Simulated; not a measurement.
Species: Ti17+. Configuration: [He] 2s2 2p1. All-electron calculation, Dirac Kohn-Sham, exchange-only PBE, spin-unpolarised, spherical densities, finite nucleus; open shells fill j = l - 1/2 first; Fermi nuclear charge, rms radius 3.5921 fm. Program: a radial shooting solver on a logarithmic mesh with Libxc functionals.

Unscreened Slater integrals over Kohn-Sham orbitals (eV). Large and small components are both included. Empty in this configuration: 2p3/2.

\begin{tabular}{lr}
integral & value \\ \hline
F0(2p1/2,2p1/2) & 97.919 \\
F0(2p1/2,2s1/2) & 88.972 \\
G1(2p1/2,2s1/2) & 50.026 \\
F0(2p1/2,1s1/2) & 132.71 \\
G1(2p1/2,1s1/2) & 24.365 \\
F0(2p1/2,2p3/2) & 97.499 \\
G2(2p1/2,2p3/2) & 46.456 \\
F0(2s1/2,2s1/2) & 83.370 \\
F0(2s1/2,1s1/2) & 116.88 \\
G0(2s1/2,1s1/2) & 11.607 \\
F0(2s1/2,2p3/2) & 88.675 \\
G1(2s1/2,2p3/2) & 50.165 \\
F0(1s1/2,1s1/2) & 369.72 \\
F0(1s1/2,2p3/2) & 131.37 \\
G1(1s1/2,2p3/2) & 24.106 \\
F0(2p3/2,2p3/2) & 97.086 \\
F2(2p3/2,2p3/2) & 46.514 \\
\end{tabular}

Run time: the run behind this took 0.03 s on one thread (processor not recorded).
